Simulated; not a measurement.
All-electron atom: As II in [Ar] 3d9.75 4s2 4p2 4f0.25 (fractional occupations, a model configuration). Method: Dirac Kohn-Sham, HCTH/407, spin-unpolarised, spherical densities, finite nucleus; open shells fill j = l - 1/2 first; Fermi nuclear charge, rms radius 4.0968 fm; computed with a radial shooting solver on a logarithmic mesh with Libxc functionals.

Normalised radial functions P(r) = r R(r) (large component), r in bohr:

r,3p3/2,3d3/2,3d5/2
0.002882,0.0033,0.0000,0.0000
0.003969,0.0062,0.0000,0.0000
0.005466,0.0114,0.0001,0.0001
0.007527,0.0208,0.0002,0.0002
0.01028,0.0368,0.0006,0.0005
0.01416,0.0652,0.0014,0.0013
0.0195,0.1128,0.0034,0.0032
0.02686,0.1886,0.0081,0.0077
0.03699,0.3011,0.0188,0.0180
0.05093,0.4506,0.0421,0.0406
0.07014,0.6147,0.0902,0.0878
0.0966,0.7293,0.1822,0.1783
0.133,0.6824,0.3404,0.3347
0.1832,0.3563,0.5762,0.5688
0.2503,-0.2416,0.8559,0.8477
0.3447,-0.9386,1.1119,1.1049
0.4746,-1.3533,1.2176,1.2138
0.6536,-1.2553,1.1001,1.1007
0.9001,-0.7972,0.8071,0.8110
1.24,-0.3380,0.4687,0.4735
1.707,-0.0891,0.2072,0.2109
2.351,-0.0127,0.0637,0.0655
3.237,-0.0008,0.0118,0.0122
4.458,0.0000,0.0011,0.0012
6.14,0.0000,0.0000,0.0000
8.388,0.0000,0.0000,0.0000
11.55,0.0000,0.0000,0.0000
15.91,0.0000,0.0000,0.0000
21.91,0.0000,0.0000,0.0000
30.17,0.0000,0.0000,0.0000

3p3/2: eigenvalue -147.98 eV, 1 radial node at r = 0.223 bohr, <r> = 0.617 bohr, 90 % of the charge inside 0.946 bohr. 3d3/2: eigenvalue -56.812 eV, 0 radial nodes, <r> = 0.663 bohr, 90 % of the charge inside 1.11 bohr. 3d5/2: eigenvalue -56.062 eV, 0 radial nodes, <r> = 0.667 bohr, 90 % of the charge inside 1.11 bohr.

Empty levels of this run are not shown, since the potential may be unsettled where no density lies.

Timing: the run behind this took 0.42 s of wall time on one thread of Intel Xeon Platinum 8259CL. The host was shared with other jobs.
